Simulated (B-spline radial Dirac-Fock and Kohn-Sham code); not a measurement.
Core and valence levels of Sg

System: the free seaborgium atom, configuration [Rn] 5f14 6d4 7s2 (predicted ground configuration); nuclear rms radius 5.9666 fm (A = 269).

Input of the calculation (task.json; shells as n, l, electrons):

```json
{"items": [{
  "Z": 106,
  "q": 0,
  "cfg": [[1, 0, 2], [2, 0, 2], [2, 1, 6], [3, 0, 2], [3, 1, 6], [3, 2, 10], [4, 0, 2], [4, 1, 6], [4, 2, 10], [4, 3, 14], [5, 0, 2], [5, 1, 6], [5, 2, 10], [5, 3, 14], [6, 0, 2], [6, 1, 6], [6, 2, 4], [7, 0, 2]],
  "A": 269,
  "rrms": 5.9666,
  "do": ["binding"],
  "screen": [6, 2]
}]}
```

Command: `python xray_run.py task.json out`

Calculated with a radial B-spline solver, using ΔSCF Dirac-Fock with Breit, self-energy and vacuum polarisation, finite nucleus, configuration average. Electron correlation is not included. Energies are counted from the vacuum level.

All terms are in eV, carry their sign (relaxation lowers the binding energy) and add up to the binding energy; ⟨r⟩ is the mean radius of the orbital in the initial state.

| subshell | −ε (Koopmans) | relaxation | Breit | QED | binding energy | ⟨r⟩ (bohr) |
| --- | --- | --- | --- | --- | --- | --- |
| K (1s) | 166095.0 | -124.41 | -799.37 | -429.31 | 164741.9 | 0.011 |
| L1 (2s) | 33086.2 | -75.41 | -107.82 | -78.52 | 32824.5 | 0.045 |
| L2 (2p1/2) | 32067.1 | -82.67 | -179.50 | -12.80 | 31792.2 | 0.035 |
| L3 (2p3/2) | 24090.1 | -72.73 | -82.80 | -11.48 | 23923.1 | 0.048 |
| M1 (3s) | 8820.1 | -45.14 | -22.76 | -18.12 | 8734.1 | 0.118 |
| M2 (3p1/2) | 8346.4 | -47.25 | -38.00 | -3.49 | 8257.6 | 0.109 |
| M3 (3p3/2) | 6427.2 | -41.78 | -16.41 | -3.32 | 6365.7 | 0.131 |
| M4 (3d3/2) | 5702.3 | -46.15 | -15.73 | 1.08 | 5641.5 | 0.112 |
| M5 (3d5/2) | 5354.6 | -44.51 | -10.48 | 0.29 | 5299.9 | 0.118 |
| N1 (4s) | 2486.0 | -24.12 | -5.72 | -5.05 | 2451.1 | 0.253 |
| N2 (4p1/2) | 2260.5 | -24.52 | -9.66 | -0.85 | 2225.5 | 0.249 |
| N3 (4p3/2) | 1720.6 | -21.60 | -3.51 | -0.85 | 1694.7 | 0.289 |
| N4 (4d3/2) | 1370.0 | -22.22 | -2.96 | 0.33 | 1345.2 | 0.281 |
| N5 (4d5/2) | 1277.5 | -21.44 | -1.62 | 0.13 | 1254.6 | 0.293 |
| N6 (4f5/2) | 816.5 | -22.90 | -0.44 | 0.36 | 793.6 | 0.273 |
| N7 (4f7/2) | 790.3 | -22.48 | 0.17 | 0.27 | 768.3 | 0.278 |
| O1 (5s) | 622.8 | -12.01 | -1.43 | -1.39 | 607.9 | 0.510 |
| O2 (5p1/2) | 524.3 | -11.73 | -2.38 | -0.19 | 510.0 | 0.523 |
| O3 (5p3/2) | 378.7 | -9.94 | -0.68 | -0.19 | 367.9 | 0.603 |
| O4 (5d3/2) | 233.5 | -9.17 | -0.44 | 0.11 | 224.0 | 0.650 |
| O5 (5d5/2) | 211.7 | -8.69 | -0.13 | 0.06 | 202.9 | 0.677 |
| O6 (5f5/2) | 43.12 | -6.79 | 0.13 | 0.08 | 36.54 | 0.846 |
| O7 (5f7/2) | 39.19 | -6.54 | 0.22 | 0.07 | 32.93 | 0.869 |
| P1 (6s) | 105.5 | -4.27 | -0.26 | -0.30 | 100.7 | 1.096 |
| P2 (6p1/2) | 71.09 | -3.87 | -0.40 | -0.02 | 66.79 | 1.191 |
| P3 (6p3/2) | 43.63 | -2.74 | -0.06 | -0.01 | 40.82 | 1.451 |
| P4,5 (6d) | 7.43 | -1.16 | 0.01 | 0.02 | 6.30 | 2.385 |
| Q1 (7s) | 8.68 | -0.48 | -0.02 | -0.03 | 8.15 | 3.129 |

For the deepest level, K (1s), the Breit terms make up -0.485 % of the binding energy, QED -0.261 % and orbital relaxation -0.076 %.

Spin-orbit splittings: 2p 7869.1 eV, 3p 1892.0 eV, 3d 341.6 eV, 4p 530.8 eV, 4d 90.59 eV, 4f 25.30 eV, 5p 142.1 eV, 5d 21.04 eV.

Going to the tabulated ground configuration of the next ion removes an electron from P4,5 (6d), computed at 6.30 eV. NIST lists 7.8 ± 0.5 eV as the ionisation energy of this species (semi-empirical), +1.50 eV from the computed value. Where a p, d or f shell is open in either ion the computed value averages over both j values and all terms, while the table refers to the lowest levels; that difference holds spin-orbit splitting (largest in heavy or highly charged ions), term energies where several electrons share open shells, and correlation, and it can reach 10 % or more.
